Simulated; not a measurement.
Se, 34 electrons, occupied as [Ar] 3d10 4s2 4p4 (the NIST ground configuration).

Method: scalar-relativistic Kohn-Sham, r2SCAN, spin-polarised, spherical densities, finite nucleus; open shells are filled with parallel spins first; meta-GGA in the generalised Kohn-Sham scheme; Fermi nuclear charge, rms radius 4.14 fm; computed with a radial shooting solver on a logarithmic mesh with Libxc functionals.

Energy parts (hartree):
part                       energy
total                 -2430.38738
kinetic                2480.09268
electron-nucleus      -5859.16637
Hartree                1036.89452
exchange-correlation    -88.20821

Orbitals (lengths in bohr, moments of r in powers of bohr; r(90%) holds 90 % of the orbital's charge):
1s up: occ. 1; eigenvalue (hartree) -460.7784; r(90%) 0.0788; <r^4> 0.00001768
1s down: occ. 1; eigenvalue (hartree) -460.7728; r(90%) 0.0788; <r^4> 0.00001768
2s up: occ. 1; eigenvalue (hartree) -59.54955; r(90%) 0.303; <r^4> 0.003540
2s down: occ. 1; eigenvalue (hartree) -59.54875; r(90%) 0.303; <r^4> 0.003540
2p up: occ. 3; eigenvalue (hartree) -52.30098; r(90%) 0.279; <r^4> 0.002585
2p down: occ. 3; eigenvalue (hartree) -52.29695; r(90%) 0.279; <r^4> 0.002585
3s up: occ. 1; eigenvalue (hartree) -8.05712; r(90%) 0.853; <r^4> 0.2277
3s down: occ. 1; eigenvalue (hartree) -8.05239; r(90%) 0.854; <r^4> 0.2274
3p up: occ. 3; eigenvalue (hartree) -5.76185; r(90%) 0.900; <r^4> 0.2829
3p down: occ. 3; eigenvalue (hartree) -5.75622; r(90%) 0.900; <r^4> 0.2814
3d up: occ. 5; eigenvalue (hartree) -1.99149; r(90%) 1.05; <r^4> 0.5692
3d down: occ. 5; eigenvalue (hartree) -1.98302; r(90%) 1.04; <r^4> 0.5493
4s up: occ. 1; eigenvalue (hartree) -0.68979; r(90%) 2.71; <r^4> 23.09
4s down: occ. 1; eigenvalue (hartree) -0.61335; r(90%) 2.73; <r^4> 23.89
4p up: occ. 3; eigenvalue (hartree) -0.27641; r(90%) 3.48; <r^4> 63.69
4p down: occ. 1; eigenvalue (hartree) -0.20482; r(90%) 3.65; <r^4> 79.18

The highest occupied level is 4p down at -5.573 eV. Summed over all electrons, <r^2> = 40.37 bohr^2, which gives a Langevin (diamagnetic) susceptibility term of -32 x 10^-6 cm^3/mol. The density falls to 0.001 e/bohr^3 at r = 4.25 bohr. The spin density at the nucleus is -0.1369 e/bohr^3 (1s -0.2802, 2s 0.1603, 3s 0.3274, 4s -0.3444). Spin moment in Bohr magnetons: 2.

The run behind this took 0.19 s of wall time on one thread of Intel Xeon Platinum 8488C. The host was shared with other jobs.
